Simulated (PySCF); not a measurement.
H₆SSi₂, SMILES [SiH3]S[SiH3]. Heavy atoms are numbered as in [SiH3:1][S:2][SiH3:3]. Hydrogens are named by the atom that carries them.

Geometry optimised at PBE-D3(BJ)/def2-SVP.

The numbers are results of CAM-B3LYP/def2-TZVPD (PySCF), not measurements.

Mulliken values depend strongly on the basis, most of all with diffuse functions as here. ESP charges are fitted to the potential on shells at 1.4 to 2.0 van der Waals radii. Atomic charges (e), one atom of each kind:

```json
[
 {"atom": "Si1 (SiH3)", "IAO": "0.58", "meta-Löwdin": "0.47", "ESP fit": "0.12", "Mulliken": "0.39"},
 {"atom": "S2", "IAO": "-0.43", "meta-Löwdin": "-0.39", "ESP fit": "-0.19", "Mulliken": "-0.32"},
 {"atom": "H on Si1", "IAO": "-0.13", "meta-Löwdin": "-0.10", "ESP fit": "-0.02", "Mulliken": "-0.07"}
]
```
